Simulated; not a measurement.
Task: Coulomb parameter of the 4d shell of neutral cadmium in the model configuration [Kr] 4d9 5s2 5p1, as a second difference U = [E(n + 0.25) + E(n - 0.25) - 2 E(n)] / (0.25)^2 with all orbitals relaxed. "Bare": the charge of the atom changes with n. "Screened": the 5p shell takes up the change at fixed total charge, which measures U(4d,4d) + U(5p,5p) - 2 U(4d,5p). All-electron calculation, scalar-relativistic Kohn-Sham, PBEsol, spin-unpolarised, spherical densities, point nucleus. Program: a radial shooting solver on a logarithmic mesh with Libxc functionals. Estimate both.

Result: U(bare) = 11.656 eV, U(screened by 5p) = 4.110 eV, against the Slater integral F0(4d,4d) = 20.025 eV with frozen orbitals. The step up makes a negative ion, whose loosely bound charge lowers the bare value.

Timing: 5 timed runs behind this took 0.11 to 0.12 s of wall time each (median 0.12 s), on one thread (processor not recorded).
